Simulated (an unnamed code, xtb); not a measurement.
**Redistribution: C4H4BrN + C2H5F → C5H7N + CH2BrF**

Species: C4H4BrN `Brc1ccc[nH]1`, singlet; C2H5F `CCF`, singlet; C5H7N (2-methyl-1H-pyrrole) `Cc1ccc[nH]1`, singlet; CH2BrF (bromofluoromethane) `FCBr`, singlet. The partners trade Br for CH3; both sit on C, so the bond types are kept.

Shapes, held fixed at every level: PBE0-D4/def2-TZVP. Programs: unnamed code, xtb 6.7.1. The zero-point and thermal change to 298 K, harmonic and unscaled (PBE0-D4/def2-TZVP), is -0.2 kJ/mol.

Question: Estimate ΔH(298 K) of this reaction.

Answer: The highest level, CCSD(T)/def2-TZVPP, gives ΔH(298 K) = -1.4 kJ/mol; the levels span -6.6 to +4.8. That is about zero within the method's error. They disagree on the sign: 3 of 8 are positive. The column of differences is taken from that level and isn't an error. No measured value is set beside it here. Relativity is left out for Br. Outer-core shells of Br are correlated in most correlated rows, in sets that cover them unevenly.

| level | kind | ΔH(298 K) (kJ/mol) | less CCSD(T)/def2-TZVPP |
| --- | --- | --- | --- |
| GFN0-xTB | semi-empirical | +4.8 | +6.2 |
| PBE-D4/def2-TZVPP | GGA | -6.6 | -5.2 |
| r2SCAN0-D4/def2-TZVPP | global hybrid | -5.2 | -3.8 |
| wB97M-V/def2-TZVPP | range-separated hybrid | -4.1 | -2.7 |
| B2PLYP/def2-TZVPP | double hybrid | -2.8 | -1.4 |
| MP2/def2-SVP | perturbation theory | +3.1 | +4.5 |
| MP2/def2-TZVPP | perturbation theory | +2.9 | +4.3 |
| CCSD(T)/def2-TZVPP | coupled cluster or CI | -1.4 | 0.0 |

Cost: PBE0-D4/def2-TZVP vibrational analysis in the unnamed code (4 runs, 5 to 13 atoms), 14 s to 2.3 min each on 2 to 4 threads. Some hosts were shared, and the unnamed code was a development build.
